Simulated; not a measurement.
Fl, configuration [Rn] 5f14 6d9.5 7s2 7p2 6f0.5 (fractional occupations, a model configuration).

All-electron calculation, scalar-relativistic Kohn-Sham, LDA (Slater exchange, VWN5 correlation), spin-polarised, spherical densities, finite nucleus; open shells are filled with parallel spins first (spin-orbit coupling, left out, can overturn this in heavy ions); Fermi nuclear charge, rms radius 6.1 fm (estimated from 0.836 A^(1/3) + 0.57 fm). Program: a radial shooting solver on a logarithmic mesh with Libxc functionals.

Energy parts (eV):
| part | energy |
|---|---|
| total | -1338995.89 |
| kinetic | 1800332.40 |
| electron-nucleus | -3593711.88 |
| Hartree | 472977.64 |
| exchange-correlation | -18594.05 |

Orbitals (lengths in bohr, moments of r in powers of bohr; r(max) is where P^2 peaks; r(90%) holds 90 % of the orbital's charge):
orbital  occ.  eigenvalue (eV)    <1/r>      <r^4>  r(90%)    r(max)
1s up       1        -201686.6    196.1  5.547e-08  0.0182  0.005014
1s down     1        -201686.6    196.1  5.547e-08  0.0182  0.005014
2s up       1        -41436.95    46.29  6.660e-06  0.0632   0.03310
2s down     1        -41436.92    46.29  6.660e-06  0.0632   0.03310
2p up       3        -30732.19    32.16  8.423e-06  0.0669   0.03108
2p down     3        -30732.16    32.16  8.423e-06  0.0669   0.03108
3s up       1        -11160.13    16.40  0.0002385   0.154   0.09621
3s down     1        -11160.11    16.40  0.0002385   0.154   0.09621
3p up       3        -8312.313    12.60  0.0003655   0.172    0.1055
3p down     3        -8312.292    12.60  0.0003655   0.172    0.1055
3d up       5        -6645.736    11.29  0.0002973   0.164   0.08758
3d down     5        -6645.710    11.29  0.0002973   0.164   0.08758
4s up       1        -3220.959    7.155   0.004439   0.318    0.2134
4s down     1        -3220.927    7.155   0.004439   0.318    0.2134
4p up       3        -2300.249    5.738   0.007407   0.362    0.2407
4p down     3        -2300.217    5.738   0.007407   0.362    0.2407
4d up       5        -1667.172    5.120   0.009027   0.382    0.2437
4d down     5        -1667.137    5.120   0.009027   0.382    0.2437
4f up       7        -1087.943    4.754   0.008100   0.373    0.2048
4f down     7        -1087.910    4.754   0.008100   0.373    0.2048
5s up       1        -856.2899    3.403    0.06303   0.614    0.4241
5s down     1        -856.2276    3.403    0.06303   0.614    0.4241
5p up       3        -547.4087    2.753     0.1178   0.719    0.4888
5p down     3        -547.3467    2.753     0.1178   0.719    0.4888
5d up       5        -315.0695    2.353     0.1997   0.823    0.5371
5d down     5        -314.9980    2.353     0.1996   0.822    0.5371
5f up       7        -103.7817    1.926     0.4497    1.01    0.5885
5f down     7        -103.6746    1.926     0.4486    1.01    0.5884
6s up       1        -168.1071    1.563      1.044    1.24    0.8342
6s down     1        -167.9070    1.564      1.042    1.24    0.8340
6p up       3         -82.9582    1.199      2.660    1.57     1.014
6p down     3         -82.6567    1.201      2.645    1.56     1.014
6d up       5         -22.1600   0.8468      11.81    2.27     1.290
6d down   4.5         -21.6409   0.8519      11.38    2.25     1.288
6f up     0.5          -0.2973  0.04059     699200    35.2     25.34
6f down     0          -0.2642  0.04009     742400    35.7     25.64
7s up       1         -20.0322   0.6012      38.76    3.07     1.871
7s down     1         -19.1601   0.6071      37.63    3.04     1.860
7p up       2          -6.7974   0.3862      221.5    4.77     2.704
7p down     0          -5.7022   0.3819      253.6    4.93     2.690
7d up       0          -0.6301   0.1370      53840    19.4     5.722
7d down     0          -0.4850  0.07478     226100    27.8     18.18
7f up       0          -0.0275  0.03091    4649000    56.5     40.88

The highest occupied level is 6f up at -0.297 eV. The configuration is held as typed, so some empty levels lie below it. The electron density at the nucleus is 4.863e+07 e/bohr^3 (large components only).

Run on one thread of a shared host, so times are rough (Intel(R) Xeon(R) Platinum 8259CL CPU @ 2.50GHz): 0.83 s of CPU time, 0.83 s wall, 18 iterations on 2440 mesh points.
